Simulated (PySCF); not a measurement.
Structure problem from calculated spectra and properties.

Formula: C5H7F2NOSi.

* Rotational structure: rotational constants A, B, C: 1.886, 0.883, 0.702 GHz [PBE0-D3(BJ)/def2-SVP]
* 13C NMR: chemical shifts (computed TMS as zero) by class: 110.1 (1 C), 109.2 (1 C), 81.4 (1 C), 66.0 (1 C), 16.7 (1 C) ppm [GIAO KT2/pcSseg-1]
* Triplet: lowest triplet excitation (Tamm–Dancoff): 5.68 eV [TDA B3LYP/def2-SVPD]
* 1H NMR: chemical shifts (computed TMS as zero) by class: 6.09 (1 H), 4.70 (1 H), 4.50 (1 H), 4.36 (1 H), 4.34 (1 H), 1.62 (1 H), 1.43 (1 H) ppm [GIAO KT2/pcSseg-1]
* Dipole: 3.47 D [B3LYP/def2-SVPD]
* UV, first state: lowest singlet excitation: 6.44 eV (192 nm, f = 0.002) [TDDFT B3LYP/def2-SVPD]
* UV, strongest line: among the 10 lowest singlet transitions: S4 at 6.93 eV (179 nm, f = 0.054) [TDDFT B3LYP/def2-SVPD]
* Polarisability: 90.0 au [B3LYP/def2-SVPD]

Gas-phase values; electronic properties from PySCF, density fitting. Levels stand in brackets. Geometry: PBE0-D3(BJ)/def2-SVP, one conformer, isolated molecule. Each NMR value is the plain mean over a class of atoms that symmetry, rotation or inversion makes alike.

Question: Give a SMILES that accounts for the data.

Answer: Numbering: `[N:1]#[C:2][Si@@H:3]1[CH2:4][C@@H:5]([F:6])[O:7][CH2:8][C@@H:9]1[F:10]`. Its formula, C5H7F2NOSi, gives 3 degrees of unsaturation: 1 ring and 2 π bonds in the structure found. 5 carbons fall into 5 classes; from least to most shielded: sp3 C–F carbon [C5] (110.1 ppm), cyano carbon [C2] (109.2 ppm), sp3 C–F carbon [C9] (81.4 ppm), ring sp3 carbon bound to oxygen [C8] (66.0 ppm), ring sp3 carbon bound to silicon [C4] (16.7 ppm). Hydrogen classes from least to most shielded: 1 H on an sp3 C–F carbon, C5 (6.09 ppm), 1 H on an SiH silicon, Si3 (4.70 ppm), 1 H on an sp3 C–F carbon, C9 (4.50 ppm), 1 H on an sp3 carbon bound to oxygen, C8 (4.36 ppm), 1 H on an sp3 carbon bound to oxygen, C8 (4.34 ppm), 1 H on an sp3 carbon bound to silicon, C4 (1.62 ppm), 1 H on an sp3 carbon bound to silicon, C4 (1.43 ppm). S1 is mainly HOMO→LUMO (weight 0.95); the largest Löwdin shares of the orbital it empties are 0.43 on the cyclic ether oxygen, 0.10 on an sp3 C–F carbon, 0.10 on the sp3 carbon bound to oxygen and 0.08 on the sp3 carbon bound to silicon, of the orbital it fills 0.27 on the cyano nitrogen, 0.27 on the cyano carbon, 0.22 on the SiH silicon and 0.06 on an sp3 C–F carbon. The optimised geometry has point group C1 and is an asymmetric top. Structure: `N#C[Si@@H]1C[C@@H](F)OC[C@@H]1F`. Computed isomers that give other values at the same levels: `N#C[C@]1(C(F)F)CO[SiH2]C1` (13C chemical shifts (computed TMS as zero) by class: 119.2 (1 C), 113.9 (1 C), 73.3 (1 C), 49.7 (1 C), 19.0 (1 C) ppm); `N#C[Si@@H]1C[C@@H](F)OC[C@H]1F` (13C chemical shifts (computed TMS as zero) by class: 110.2 (1 C), 108.4 (1 C), 81.3 (1 C), 61.9 (1 C), 20.7 (1 C) ppm); `N#C[Si@@H]1C[C@H](F)OC[C@@H]1F` (13C chemical shifts (computed TMS as zero) by class: 109.2 (1 C), 107.4 (1 C), 79.6 (1 C), 61.7 (1 C), 20.7 (1 C) ppm). The assignments are read from this structure; whether some other isomer fits the data as well wasn't checked. The mirror image fits equally.

Wall-clock times with 17 atoms in the input: KT2/pcSseg-1 NMR shielding (4 runs), 36 to 89 s each; PBE0-D3(BJ)/def2-SVP geometry optimisation, 87 s; TDDFT B3LYP/def2-SVPD, 5.2 min. They ran on one thread of various Arm Neoverse and Intel Xeon processors. Each time covers all that its run computed. The hosts were shared with other jobs.
